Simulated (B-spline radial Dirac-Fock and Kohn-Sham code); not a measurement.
## Auger decay of the 3d3/2 hole in Sg⁵⁺

System: the Sg⁵⁺ ion, configuration [Rn] 5f14 6d1 (predicted ground configuration).

These are calculated numbers from a radial atomic solver; the model is one-electron (LDA, Dirac) transition rates at Dirac-Fock energies. Kinetic energies are configuration averages from the vacuum level; the two-hole energies are estimated from single-hole states.

```csv
transition,kinetic energy (eV),width (meV),share (%)
M4-M5O4,30.68,221,4.2
M4-M5O6,223.0,302,5.7
M4-N1N4,1739.8,132,2.5
M4-N2N4,1970.4,118,2.3
M4-N1N6,2288.5,96.8,1.8
M4-N3N4,2498.1,209,4.0
M4-N2N6,2515.5,95.0,1.8
M4-N4N4,2846.9,200,3.8
M4-N4N5,2937.3,382,7.3
M4-N4N6,3400.6,251,4.8
M4-N4N7,3422.0,290,5.5
M4-N5N6,3488.1,312,5.9
M4-N6N6,3947.7,310,5.9
M4-N6N7,3971.7,875,16.7
M4-N6O7,4733.7,120,2.3
M4-N7O6,4755.0,93.0,1.8
```

The listed channels hold 76 % of the non-radiative rate. Summed by principal shells, of 5.25 eV in all: MNN 65.7 %, MNO 20.3 %, MMO 11.2 %, MOO 1.6 %, MNP 0.8 %, MMP 0.3 %.
